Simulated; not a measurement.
Values are calculated unless marked as measured or tabulated.
Task: Coulomb parameter of the 4d shell of the silver ion Ag+ in the model configuration [Kr] 4d9 5p1, as a second difference U = [E(n + 0.25) + E(n - 0.25) - 2 E(n)] / (0.25)^2 with all orbitals relaxed. "Bare": the charge of the atom changes with n. "Screened": the 5p shell takes up the change at fixed total charge, which measures U(4d,4d) + U(5p,5p) - 2 U(4d,5p). Code: a radial shooting solver on a logarithmic mesh with Libxc functionals. Model: Dirac Kohn-Sham, BLYP, spin-unpolarised, spherical densities, point nucleus; open shells are shared between the two j in proportion to 2j + 1. Estimate both.

Result: U(bare) = 12.578 eV, U(screened by 5p) = 3.504 eV.

Run times: 5 timed runs behind this took 0.14 to 0.15 s of wall time each (median 0.15 s), on one thread (processor not recorded).
